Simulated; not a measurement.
Compare A (`[SiH3][SiH]1OC[SiH2]1`) with its isomer B (`[SiH3][SiH]1C[SiH2]O1`).

Program: an electronic-structure code. Geometries: PBE0-D4/def2-TZVP. ΔE: electronic, gas phase. CCSD(T)/CBS is the MP2 limit (def2-TZVPP, def2-QZVPP) plus CCSD(T) − MP2 in def2-TZVPP, frozen cores. DFT in def2-TZVPP.

A:

Z-matrix (Å, degrees):
```
Si
Si 1 2.342
H 1 1.488 2 111.8
H 1 1.490 2 108.6 3 -119.9
H 1 1.488 2 110.2 3 121.1
O 2 1.680 1 113.0 3 -64.4
Si 2 2.326 1 120.8 3 -156.5
H 2 1.493 1 109.1 3 60.7
C 6 1.445 2 106.8 1 -120.1
H 7 1.488 2 120.0 1 2.8
H 7 1.488 2 121.4 1 -139.4
H 9 1.094 6 109.5 2 -119.9
H 9 1.094 6 109.6 2 121.8
```

B:

Z-matrix (Å, degrees):
```
Si
C 1 1.894
Si 1 2.487 2 48.7
Si 1 2.342 2 116.5 3 115.9
O 1 1.683 2 90.8 3 0.4
H 1 1.490 2 114.0 3 -113.1
H 2 1.090 1 115.5 3 115.2
H 2 1.090 1 116.0 3 -114.7
H 3 1.485 1 125.2 2 95.2
H 3 1.485 1 124.8 2 -95.7
H 4 1.489 1 109.4 2 74.6
H 4 1.487 1 111.3 2 -165.2
H 4 1.489 1 109.8 2 -44.5
```

(1) Which is lower in electronic energy at CCSD(T)/CBS, and by how much? (Best estimate.)

(2) Give E(B) − E(A) in kcal/mol with B2PLYP, CCSD/def2-TZVPP, ωB97M-V, MP2/def2-TZVPP, CCSD(T)/def2-TZVPP, r2SCAN-D4, PBE0-D4. (Estimate.)

(3) Does the order hold for the free energy at 298.15 K (harmonic terms from PBE0-D4)? (An estimate is asked.)

Largest T1 diagnostic: 0.014.

Results:

(1) The program gave: B, by 53.8 kcal/mol.

(2) Computed: B2PLYP -52.9, CCSD/def2-TZVPP -53.6, ωB97M-V -53.6, MP2/def2-TZVPP -56.5, CCSD(T)/def2-TZVPP -52.9, r2SCAN-D4 -52.3, PBE0-D4 -49.7. None reverses the order clearly.

(3) The calculation gave: Yes: G(B) − G(A) = -53.1 kcal/mol. Modes under 60 cm⁻¹, often nearly free rotors, make the harmonic entropy too high.

From BLYP to BHLYP (50 % exact exchange), in def2-TZVPP and without D4, E(B) − E(A) moves by −5.8 kcal/mol. Leaving LDA and LC-ωPBE aside and taking each functional with its dispersion term where it has one, the values, not all of them listed here, spread over 7.2 kcal/mol, from BHLYP-D4 to PBE-D4. LDA lies −1.1 kcal/mol from PBE without D4.

Wall times of runs on species here (13 atoms): LC-wPBE/def2-TZVPP single point (2 runs), 2.5 to 3.7 s each; BHLYP-D4/def2-TZVPP single point (2 runs), 3.5 to 4.9 s each; r2SCAN-D4/def2-TZVPP single point (2 runs), 7 s each; wB97M-V/def2-TZVPP single point (2 runs), 17 to 18 s each; PBE0-D4/def2-TZVP relaxation (2 runs), 42 to 49 s each; CCSD(T)/def2-TZVPP single point (2 runs), 4.4 to 4.7 min each. They ran on 4 threads of Arm Neoverse V1 or Arm Neoverse V2 (where recorded). Some hosts were shared, so the times are rough. The program was a development build.
